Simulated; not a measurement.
Calculated with an electronic-structure code (gas phase, PBE0-D4/def2-TZVP geometries, no zero-point term in ΔE). CCSD(T)/CBS adds triple-zeta CCSD(T) − MP2 to the extrapolated MP2 energy (def2 sets, frozen cores). This one scheme is used for every species. DFT in def2-TZVPP. B3LYP here is the variant with VWN-RPA as its local correlation; programs differ in this. For Ga outer-core shells are correlated without core-valence functions, which leaves a few kJ/mol of doubt a bond. Scalar relativity is left out up to krypton. One conformer a species, not always the lowest. Close contacts that the SMILES don't draw, and that count in the energies: Ga···F 2.23 Å in `FC(F)[O][GaH2]`.

Consider the ligand exchange at a Ga–O bond: `FC(F)[O][GaH2]` + `[CH3][AlH][SH]` → `[CH3][AlH][S][GaH2]` + `OC(F)F`.

```tsv
level	ΔE (kcal/mol)	difference from CCSD(T)/CBS
PBE-D4	-7.4	0.0
BLYP-D4	-5.1	2.3
PBE0-D4	-8.9	-1.5
B3LYP-D4	-6.5	0.9
BHLYP-D4	-7.9	-0.5
CAM-B3LYP-D4	-5.4	2.0
ωB97X-V	-5.5	1.9
PBE	-7.1	0.3
revPBE	-7.3	0.1
BLYP	-4.7	2.7
r2SCAN	-5.5	1.9
RPA@PBE/def2-TZVPP	-4.1	3.3
HF/def2-TZVPP	-8.0	-0.6
CCSD/def2-TZVPP	-6.2	1.2
MP2/def2-QZVPP	-7.2	0.2
CCSD/CBS(def2)	-7.8	-0.4
CCSD(T)/CBS	-7.4	0
```

Largest T1 diagnostic among the species: 0.014.

From r2SCAN to r2SCAN0 (25 % exact exchange), in def2-TZVPP and without D4, ΔE moves by −1.8 kcal/mol. Leaving LDA and LC-ωPBE aside and taking each functional with its dispersion term where it has one, the values, not all of them listed here, spread over 4.0 kcal/mol, from HSE06-D4 to BLYP-D4. At CCSD(T), def2-SVP lies +2.6 kcal/mol from the extrapolated value and def2-TZVPP +1.6 kcal/mol.

CCSD(T)/CBS has its own doubt, a few kJ/mol and more with outer-core shells, so smaller differences from it don't rank the levels.

Wall-clock times of runs on species here (6 to 10 atoms): BLYP-D4/def2-TZVPP single point (4 runs), 1.3 to 3.1 s each; BHLYP-D4/def2-TZVPP single point (4 runs), 1.4 to 3.7 s each; wB97X-V/def2-TZVPP single point (4 runs), 3.7 to 10 s each; PBE0-D4/def2-TZVP vibrational analysis (4 runs), 39 s to 2.4 min each. They ran on 2 to 4 threads of AMD EPYC 9R14 or Arm Neoverse V2 (where recorded). Some hosts were shared, so the times are rough. The program was a development build.
